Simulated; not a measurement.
Polarisabilities and homonuclear dispersion coefficients (atomic units). Code: a radial shooting solver on a logarithmic mesh with Libxc functionals. Model: scalar-relativistic Kohn-Sham, PBE, spin-polarised, spherical densities, finite nucleus; open shells are filled with parallel spins first (spin-orbit coupling, left out, can overturn this in heavy ions); Fermi nuclear charge, rms radius of each element as measured or else 0.836 A^(1/3) + 0.57 fm. Response by self-consistent Sternheimer equations with the Hartree and adiabatic LDA kernel, the relativistic mass of each level held fixed and spin-orbit coupling left out. For heavy and open-shell atoms this level of theory can miss by tens of per cent. "Uncoupled" leaves out the induced potential. Quadrupole and octupole values are given only where no p, d or f shell is open.

species      configuration  alpha1 (bohr^3)  alpha1, uncoupled  alpha2 (bohr^5)  alpha3 (bohr^7)     C6     C8  recommended alpha1
Ge+      [Ar] 3d10 4s2 4p1            18.73              29.37                -                -  107.6      -                   -
N2+           [He] 2s2 2p1            2.530              4.156                -                -  3.583      -                   -
Cu+              [Ar] 3d10            8.481              11.55            78.77            353.0  28.93  644.5                   -
Pb+               [Hg] 6p1            27.74              44.61                -                -  236.2      -                   -
As       [Ar] 3d10 4s2 4p3            33.50              48.10                -                -  283.5      -            30 +/- 1

Recommended values: Schwerdtfeger and Nagle, table of static dipole polarisabilities (2023 update), measured or computed.

Run times: 5 timed runs behind this took 0.19 to 1.8 s of wall time each (median 0.67 s), on one thread (processor not recorded).
